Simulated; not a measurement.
Cn I, 112 electrons, occupied as [Rn] 5f14 6d10 7s2 (a chosen configuration; the ground configuration is not known).

Calculated with a radial shooting solver on a logarithmic mesh with Libxc functionals: Dirac Kohn-Sham, Wu-Cohen GGA, spin-unpolarised, spherical densities, point nucleus.

Energy parts (hartree):
part                        energy
total                  -47521.4952
kinetic                 69623.4031
electron-nucleus      -133361.2298
Hartree                 16919.9557
exchange-correlation     -703.6242

Orbitals (lengths in bohr, moments of r in powers of bohr):
orbital  occ.  eigenvalue (hartree)       <r>
1s1/2       2             -7090.672  0.009719
2s1/2       2             -1440.938   0.03996
2p1/2       2             -1395.045   0.03114
2p3/2       4             -994.1637   0.04462
3s1/2       2             -385.3767    0.1062
3p1/2       2             -365.1902   0.09848
3p3/2       4             -268.2299    0.1225
3d3/2       4             -240.1609    0.1044
3d5/2       6             -223.7204    0.1109
4s1/2       2             -109.7768    0.2282
4p1/2       2             -100.3313    0.2243
4p3/2       4             -72.72630    0.2682
4d3/2       4             -59.09016    0.2596
4d5/2       6             -54.66774    0.2711
4f5/2       6             -36.77025    0.2504
4f7/2       8             -35.47028    0.2558
5s1/2       2             -28.29573    0.4518
5p1/2       2             -24.17014    0.4605
5p3/2       4             -16.27499    0.5468
5d3/2       4             -10.57033    0.5785
5d5/2       6              -9.46244    0.6042
5f5/2       6              -2.75128    0.7035
5f7/2       8              -2.51943    0.7205
6s1/2       2              -5.00643    0.9259
6p1/2       2              -3.54946    0.9927
6p3/2       4              -1.92490     1.233
6d3/2       4              -0.37139     1.668
6d5/2       6              -0.25498     1.827
7s1/2       2              -0.35104     2.436

The highest occupied level is 6d5/2 at -6.938 eV. The density falls to 0.001 e/bohr^3 at r = 4.29 bohr. Summed over all electrons, <r^2> = 78.31 bohr^2, which gives a Langevin (diamagnetic) susceptibility term of -62 x 10^-6 cm^3/mol.

Time and hardware: the run behind this took 0.22 s on one thread (processor not recorded).
